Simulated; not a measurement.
Abstraction of Br: CBrF3 + GeH3 → CF3 + GeH3Br

Species: CBrF3 (bromofluoroform) `FC(F)(F)Br`, singlet; GeH3 `[GeH3]`, doublet; CF3 (trifluoromethyl radical) `F[C](F)F`, doublet; GeH3Br `[GeH3][Br]`, singlet. A radical takes Br: the energy is the difference in strength between the C–Br bond broken and the Ge–Br bond made.

Shapes, held fixed at every level: PBE0-D4/def2-TZVP. Programs: an electronic-structure code. The zero-point and thermal change to 298 K, harmonic and unscaled (PBE0-D4/def2-TZVP), is +3.5 kJ/mol.

Task: Estimate ΔH(298 K) of this reaction.

Result: The highest level, CCSD(T)/def2-TZVPP, gives ΔH(298 K) = -57.6 kJ/mol; the levels span -67.2 to -34.3. The column of differences is taken from that level and isn't an error. No measured value is set beside it here. Open shells run unrestricted unless RO is named. Relativity is left out for Br, Ge unless named. Correlated rows may include outer-core shells of Br, Ge, which these sets cover unevenly.

```json
{"level": "SPW92/def2-TZVPP", "kind": "LDA", "ΔH(298 K) (kJ/mol)": "-34.3", "less CCSD(T)/def2-TZVPP": "+23.3"}
{"level": "PBE-D4/def2-TZVPP", "kind": "GGA", "ΔH(298 K) (kJ/mol)": "-50.9", "less CCSD(T)/def2-TZVPP": "+6.7"}
{"level": "r2SCAN0-D4/def2-TZVPP", "kind": "global hybrid", "ΔH(298 K) (kJ/mol)": "-67.2", "less CCSD(T)/def2-TZVPP": "-9.6"}
{"level": "wB97M-V/def2-TZVPP", "kind": "range-separated hybrid", "ΔH(298 K) (kJ/mol)": "-47.5", "less CCSD(T)/def2-TZVPP": "+10.1"}
{"level": "wB97X-V/def2-TZVPP", "kind": "range-separated hybrid", "ΔH(298 K) (kJ/mol)": "-61.7", "less CCSD(T)/def2-TZVPP": "-4.1"}
{"level": "B2PLYP/def2-TZVPP", "kind": "double hybrid", "ΔH(298 K) (kJ/mol)": "-63.4", "less CCSD(T)/def2-TZVPP": "-5.8"}
{"level": "MP2/def2-SVP", "kind": "perturbation theory", "ΔH(298 K) (kJ/mol)": "-57.0", "less CCSD(T)/def2-TZVPP": "+0.6"}
{"level": "CCSD(T)/def2-TZVPP", "kind": "coupled cluster or CI", "ΔH(298 K) (kJ/mol)": "-57.6", "less CCSD(T)/def2-TZVPP": "0.0"}
```

Timing: 36 timed runs behind this (inputs of 4 to 5 atoms) took 0.4 to 26 s of wall time each (median 2.4 s), on 2 to 4 threads of Arm Neoverse V2 (where recorded). Among them: PBE-D4/def2-TZVPP single point (4 runs), 0.7 to 1.6 s each; r2SCAN0-D4/def2-TZVPP single point (4 runs), 1.3 to 3.4 s each; wB97M-V/def2-TZVPP single point (4 runs), 2.7 to 6.5 s each; PBE0-D4/def2-TZVP vibrational analysis (4 runs), 6.5 to 26 s each. The times give a sense of scale, and aren't a controlled comparison. Some hosts were shared, so the times are rough. The program was a development build.
